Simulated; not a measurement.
Results of a calculation; reference values are marked as such.
All-electron atom: Ti2+ in [Ar] 4d2 (not the ground configuration). Level of theory: scalar-relativistic Kohn-Sham, r2SCAN, spin-polarised, spherical densities, finite nucleus; open shells are filled with parallel spins first; meta-GGA in the generalised Kohn-Sham scheme; Fermi nuclear charge, rms radius 3.5921 fm (a radial shooting solver on a logarithmic mesh with Libxc functionals).

Local quantities along the radius. ELF = 1/(1 + alpha^2) is the electron localisation function; alpha = (tau - tau_W)/tau_unif compares the Pauli kinetic energy density with that of the uniform gas (summed over spins); -r V(r) is the screened charge that the Kohn-Sham potential of spin up presents (atomic units); 4 pi r^2 rho is in e/bohr; s = |grad rho|/(2 (3 pi^2)^(1/3) rho^(4/3)) is the reduced gradient. tau is taken from the large components.

| r (bohr) | ELF | alpha | -r V(r) | 4 pi r^2 rho | s |
|---|---|---|---|---|---|
| 0.005149 | 1.000 | 0.01610 | 21.68 | 2.019 | 0.4345 |
| 0.006812 | 1.000 | 0.01762 | 21.56 | 3.261 | 0.4349 |
| 0.008942 | 1.000 | 0.01990 | 21.41 | 5.081 | 0.4408 |
| 0.01174 | 0.999 | 0.02346 | 21.21 | 7.689 | 0.4529 |
| 0.01541 | 0.999 | 0.02923 | 20.95 | 11.20 | 0.4725 |
| 0.02022 | 0.998 | 0.03913 | 20.62 | 15.53 | 0.5017 |
| 0.02654 | 0.997 | 0.05743 | 20.20 | 20.18 | 0.5436 |
| 0.03512 | 0.991 | 0.09634 | 19.66 | 24.26 | 0.6042 |
| 0.0461 | 0.967 | 0.1837 | 19.02 | 26.15 | 0.6828 |
| 0.06051 | 0.860 | 0.4034 | 18.25 | 25.11 | 0.7695 |
| 0.07942 | 0.537 | 0.9293 | 17.17 | 21.96 | 0.7992 |
| 0.1042 | 0.278 | 1.613 | 16.05 | 19.65 | 0.6296 |
| 0.1368 | 0.348 | 1.369 | 14.85 | 21.23 | 0.3556 |
| 0.181 | 0.662 | 0.7140 | 13.58 | 26.08 | 0.3052 |
| 0.2376 | 0.832 | 0.4493 | 12.13 | 28.02 | 0.4407 |
| 0.3119 | 0.823 | 0.4643 | 10.72 | 22.46 | 0.6798 |
| 0.4094 | 0.438 | 1.133 | 9.017 | 12.84 | 0.9663 |
| 0.5374 | 0.112 | 2.818 | 7.755 | 7.673 | 0.6195 |
| 0.7054 | 0.531 | 0.9397 | 6.770 | 8.819 | 0.2170 |
| 0.9259 | 0.870 | 0.3872 | 5.643 | 9.554 | 0.4639 |
| 1.225 | 0.862 | 0.4008 | 4.747 | 6.107 | 0.9006 |
| 1.608 | 0.512 | 0.9759 | 3.374 | 2.166 | 1.716 |
| 2.111 | 0.012 | 8.940 | 3.410 | 0.5423 | 2.048 |
| 2.77 | 0.078 | 3.434 | 3.153 | 0.5209 | 0.09806 |
| 3.636 | 0.202 | 1.989 | 3.038 | 0.6649 | 0.6407 |
| 4.773 | 0.168 | 2.223 | 2.782 | 0.4243 | 1.516 |
| 6.315 | 0.047 | 4.507 | 2.502 | 0.1110 | 3.631 |
| 8.289 | 0.003 | 17.84 | 2.254 | 0.01074 | 10.71 |
| 10.88 | 0.000 | 161.4 | 2.068 | 0.0003009 | 44.85 |

On this mesh the ELF has minima near r = 0.12, 0.54, 2.1 bohr, which separate the shells, and maxima near 0.27 (0.85), 1.1 (0.89), 4.2 (0.21).

Self-consistent cycle (total energy in hartree, residual of the potential): 1: -851.147545, 2e+00; 2: -851.474663, 1e+00; 3: -851.645023, 3e-01; 4: -851.649867, 4e-02; 5: -851.650244, 9e-03; 6: -851.650257, 3e-03; 7: -851.650257, 2e-03; 8: -851.650257, 4e-04; 9: -851.650257, 3e-04; 10: -851.650257, 3e-04; 11: -851.650257, 6e-05; 12: -851.650257, 2e-05; 13: -851.650257, 5e-06; 14: -851.650257, 7e-06; 15: -851.650257, 5e-06; 16: -851.650257, 4e-07.

Run time: the run behind this took 0.21 s of wall time on one thread (processor not recorded).
